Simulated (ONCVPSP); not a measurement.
# Pseudopotential generation for europium (Eu): ONCV, PBEsol, scalar-relativistic.

| Item | Value |
| --- | --- |
| Element | europium (Eu) |
| Generator | ONCVPSP 4.0.1 |
| Type | optimised norm-conserving Vanderbilt (ONCV) |
| Functional | PBEsol |
| Relativity | scalar-relativistic |
| Frozen core | [Kr] 4d10 |
| Valence charge | 17 |
| Reference configuration | 4f7 5s2 5p6 6s2 |
| Partial waves | 5s+6s: rc 2.05 bohr, ncon 5, nbas 9, qcut 6.8 1/bohr, 2 projectors; 5p: rc 2.35 bohr, ncon 4, nbas 8, qcut 5.4 1/bohr, 2 projectors, debl 3.6 Ha; d scattering state at 0.08 Ha: rc 2.40 bohr, ncon 4, nbas 7, qcut 3.6 1/bohr, 2 projectors, debl 0.6 Ha; 4f: rc 1.10 bohr, ncon 3, nbas 8, qcut 18.8 1/bohr, 2 projectors, debl 1.2 Ha |
| Local potential | polynomial inside 0.70 bohr (lpopt 5, dvloc0 -1 Ha) |
| Core correction | polynomial model core, fcfact 0.7 |

All-electron outer shells of the reference configuration (PBEsol, scalar-relativistic, ld1.x):

```csv
shell,level (eV),outermost node (bohr),outermost maximum (bohr)
5s,-44.70,0.67,1.23
5p,-23.79,0.72,1.41
6s,-3.64,1.67,3.60
4f,-2.76,–,0.60
```

**Question.** Is a potential produced?

**Answer.** No. ONCVPSP 4.0.1 stopped with "sratom123: lschfb convergence ERROR n,l,iter= 4 3 4": the all-electron bound-state solver failed for one shell.

Cost: the ONCVPSP run behind this lasted 0.07 s of wall time on one thread (processor not recorded).
